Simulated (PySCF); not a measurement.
Species: C5H5F3.
Cartesian coordinates in Å at the PBE0-D3(BJ)/def2-SVP level; atoms count from 1:
```xyz
13
C5H5F3 angstrom
F      2.2243    0.7117   -1.6872
C      2.1865    0.2697   -0.4491
F      3.3826    0.1565    0.0721
C      1.0490   -0.0265    0.1805
F      1.1208   -0.4725    1.4400
C     -0.3011    0.0998   -0.3821
C     -1.3743   -0.8676    0.0430
C     -1.4310    0.5522    0.5063
H     -0.3107    0.4393   -1.4200
H     -2.0803   -1.2037   -0.7201
H     -1.0972   -1.6279    0.7776
H     -2.1760    1.2225    0.0707
H     -1.1922    0.7519    1.5539
```

The calculation used TDDFT CAM-B3LYP/def2-SVPD, vertical, gas phase, core orbitals frozen in the response (PySCF).

Frontier orbitals with the atoms that hold most of them (Löwdin shares over 4%, at most four atoms; ? is withheld):

```
orbital  ε (eV)                             atoms
 HOMO-3  -12.08  C8 27%, C7 26%, H13 11%, H12 11%
 HOMO-2  -11.17    C6 33%, C8 15%, C7 14%, C4 11%
 HOMO-1  -10.60                                 ?
   HOMO   -8.25      C2 26%, C4 24%, F1 9%, F3 9%
   LUMO    1.15                                 ?
 LUMO+1    1.65     C2 24%, C4 17%, C8 10%, C7 7%
 LUMO+2    1.69     C2 15%, C7 12%, F1 12%, C8 9%
```

Task: Give the leading atoms of the LUMO.

Result: C2 (bonded to C and 2 F) 24%; C4 (bonded to 2 C and F) 10%; C7 (bonded to 2 C and 2 H) 9%; C6 (bonded to 3 C and H) 9%.

Task: Give the leading atoms of the HOMO-1.

Result: C7 (bonded to 2 C and 2 H) 34%; C8 (bonded to 2 C and 2 H) 34%; C6 (bonded to 3 C and H) 14%.

Task: How does S1 compare with the orbital gap of 9.41 eV?

Result: S1 is at 6.28 eV (f = 0.010), 3.13 eV below the gap, made of HOMO→LUMO (84%). Without the coupling terms of the response equations the lowest excitation would equal the gap.

Task: One configuration dominates each of S1 and S3. Which, and how do the shares of the two leading atoms of either orbital change from the occupied to the empty one?

Result: 
- S1 (6.28 eV, f 0.010), HOMO→LUMO (84%): C2 26% → 24%, C4 24% → 10%
- S3 (7.34 eV, f 0.430), HOMO→LUMO+1 (73%): C2 26% → 24%, C4 24% → 17%

One conformer stands for the species.

Cost: the TDDFT CAM-B3LYP/def2-SVPD run behind this (13 atoms in its input) needed 95 s on one thread (processor not recorded).
